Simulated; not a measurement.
Computed with an electronic-structure code on PBE0-D4/def2-TZVP structures; ΔE is electronic, products minus reactants. CCSD(T)/CBS is the MP2 limit (def2-TZVPP, def2-QZVPP) plus CCSD(T) − MP2 in def2-TZVPP, frozen cores. This one scheme is used for every species, atoms too. For atomizations the MP2-based limit and the directly extrapolated one differ by several kJ/mol either way, and by 10 to 25 for some Ge, Se and Sn compounds, so smaller differences from it don't rank the levels. DFT in def2-TZVPP. B3LYP here is the variant with VWN-RPA as its local correlation; programs differ in this. No spin–orbit coupling; open shells (•) take unrestricted orbitals. Spin–orbit coupling would lower the free atoms: a little for C, Si; clearly for Ge. Bonds to Ge are less sure, by a few kJ/mol each and by 10 to 20 or more in all where they break to atoms, as the def2 sets lack core-valence functions. Scalar relativity is left out up to krypton. One conformer a species, not always the lowest.

Reaction (atomization): `[CH3][GeH2][SiH2]N` → C• + Ge• + 9 H• + N• + Si•

CCSD(T)/CBS gives +4215.7 kJ/mol.

Another level gave +4223.2 kJ/mol. Which?
A. B97M-V/def2-TZVPP
B. r2SCANh/def2-TZVPP
C. B3LYP-D4/def2-TZVPP
D. MP2/def2-TZVPP

A. B97M-V 4223.2, MP2/def2-TZVPP 4101.6, B3LYP-D4 4204.7, r2SCANh 4173.5 kJ/mol.

Largest T1 diagnostic among the species: 0.012.

In def2-TZVPP, CCSD(T) changes the Hartree–Fock value by +1034.8 kJ/mol (the triples alone add +45.4 kJ/mol) and MP2 changes it by +1021.9 kJ/mol; breaking electron pairs costs correlation energy, which Hartree–Fock lacks. At CCSD(T), def2-SVP lies −289.3 kJ/mol from the extrapolated value and def2-TZVPP −101.2 kJ/mol: correlation converges slowly with the basis, and small sets miss more of it in the bonded molecule than in its fragments.

Wall-clock times of runs on species here (13 atoms): PBE0-D4/def2-TZVPP single point, 3.8 s; B3LYP-D4/def2-TZVPP single point, 6.5 s; B97M-V/def2-TZVPP single point, 9 s; MP2/def2-QZVPP single point, 29 s; CCSD(T)/def2-TZVPP single point, 3 min; PBE0-D4/def2-TZVP vibrational analysis, 3.4 min. They ran on 4 threads of Intel Xeon Platinum 8259CL. The hosts were shared, and the program was a development build.
